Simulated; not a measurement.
All-electron atom: Ac70+ in [Ar] 3d1.

Method: Dirac Kohn-Sham, PBE, spin-unpolarised, spherical densities, finite nucleus; open shells fill j = l - 1/2 first; Fermi nuclear charge, rms radius 5.6697 fm; computed with a radial shooting solver on a logarithmic mesh with Libxc functionals.

Energy parts (eV):
| part | energy |
|---|---|
| total | -546609.31 |
| kinetic | 683754.42 |
| electron-nucleus | -1279549.24 |
| Hartree | 55660.23 |
| exchange-correlation | -6474.72 |

Orbitals (lengths in bohr, moments of r in powers of bohr; r(max) is where P^2 peaks):
orbital  occ.  eigenvalue (eV)  <1/r>      <r>       <r^4>    r(max)  small-component weight
1s1/2       2        -112541.9  115.6  0.01433   2.335e-07  0.008616                1.18e-01
2s1/2       2        -25318.82  29.26  0.05903  0.00003103   0.05088                2.80e-02
2p1/2       2        -24663.31  29.17  0.04797  0.00001783   0.03659                2.80e-02
2p3/2       4        -21367.13  22.10  0.05755  0.00003151   0.04504                2.41e-02
3s1/2       2        -9865.966  11.37   0.1463   0.0008981    0.1390                1.07e-02
3p1/2       2        -9610.966  11.28   0.1367   0.0007410    0.1283                1.06e-02
3p3/2       4        -8747.749  9.364   0.1514    0.001077    0.1435                9.57e-03
3d3/2       1        -8404.526  9.223   0.1291   0.0006264    0.1090                9.33e-03
3d5/2       0        -8214.889  8.823   0.1336   0.0006985    0.1131                9.07e-03
4s1/2       0        -5153.954  5.822   0.2780     0.01053    0.2807                5.40e-03
4p1/2       0        -5042.816  5.773   0.2703    0.009758    0.2727                5.35e-03
4p3/2       0        -4710.532  5.037   0.2904     0.01282    0.2947                4.97e-03

The highest occupied level is 3d3/2 at -8404.5 eV. The electron density at the nucleus is 4.821e+06 e/bohr^3. For comparison, the ionisation energy in NIST's Atomic Spectra Database is 8480 eV (theoretical). In exact Kohn-Sham theory the highest level is minus the ionisation energy, but local and semilocal functionals leave it too shallow, through self-interaction and a potential that decays too fast; potentials with the right tail come closer. The density falls to 0.001 e/bohr^3 at r = 0.48 bohr.

Beside tabulated values, note that spin-unpolarised runs miss the spin-polarisation part of the exchange energy of open shells.

Run time: the calculation behind this needed 0.08 s (wall time) on one thread (processor not recorded).
